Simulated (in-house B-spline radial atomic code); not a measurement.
Configurations of the rutherfordium ion Rf⁺, with energies counted from [Rn] 5f14 6d1 7s2. Level of theory: Dirac-Hartree-Fock, average of configuration, Fermi nucleus of rms radius 5.95324 fm; calculated with a radial B-spline atomic code at the basis-set limit. Energies include first-order Breit, QED and recoil terms.

Occupations are held fixed; configurations that lie above the ionisation limit could autoionise.

```json
{"configuration": "[Rn] 5f14 7s2 8g1", "E - E(ref) (eV)": "11.991", "highest orbital": "8g7/2", "its <r> (bohr)": "42.93"}
{"configuration": "[Rn] 5f14 7s2 11f1", "E - E(ref) (eV)": "12.16", "highest orbital": "11f7/2", "its <r> (bohr)": "56.81"}
{"configuration": "[Rn] 5f14 6d1 7s1 8f1", "E - E(ref) (eV)": "12.521", "highest orbital": "8f7/2", "its <r> (bohr)": "23.53"}
{"configuration": "[Rn] 5f13 6d1 7s2 11s1", "E - E(ref) (eV)": "29.454", "highest orbital": "11s1/2", "its <r> (bohr)": "27.21"}
{"configuration": "[Rn] 5f13 6d1 7s2 7g1", "E - E(ref) (eV)": "29.848", "highest orbital": "7g7/2", "its <r> (bohr)": "31.69"}
{"configuration": "[Xe] 4f14 5d10 5f14 6s2 6p5 6d1 7s2 9s1", "E - E(ref) (eV)": "46.69", "highest orbital": "9s1/2", "its <r> (bohr)": "12.18"}
{"configuration": "[Xe] 4f14 5d10 5f14 6s2 6p5 6d1 6g1 7s2", "E - E(ref) (eV)": "48.578", "highest orbital": "6g7/2", "its <r> (bohr)": "21.96"}
{"configuration": "[Xe] 4f14 5d10 5f14 6s2 6p5 6d1 7s2 11s1", "E - E(ref) (eV)": "48.59", "highest orbital": "11s1/2", "its <r> (bohr)": "27.28"}
{"configuration": "[Xe] 4f14 5d10 5f14 6s2 6p5 6d1 7s2 8g1", "E - E(ref) (eV)": "49.24", "highest orbital": "8g7/2", "its <r> (bohr)": "42.93"}
```

Order these further configurations by energy, lowest first.
A. [Rn] 5f14 7s2 9p1
B. [Rn] 5f13 6d1 7s2 7p1
C. [Rn] 5f14 7s2 10p1
D. [Rn] 5f14 7s2 7d1
E. [Rn] 5f13 6d1 7s2 10p1

D (8.1421 eV), A (10.172 eV), C (11.061 eV), B (20.703 eV), E (29.161 eV).

How far above the reference does [Rn] 5f14 6d1 7s1 11p1 lie?

12.795 eV; its least bound orbital is 11p3/2 with <r> = 32.59 bohr.

How far above the reference does [Rn] 5f14 7s2 11d1 lie?

11.865 eV; its least bound orbital is 11d5/2 with <r> = 40.57 bohr.

How far above the reference does [Rn] 5f14 6d1 7s1 10f1 lie?

13.194 eV; its least bound orbital is 10f7/2 with <r> = 44.36 bohr.

Time and hardware: 20 timed runs behind this needed 2.2 to 11 s of wall time each (median 4.7 s), on one thread (processor not recorded).
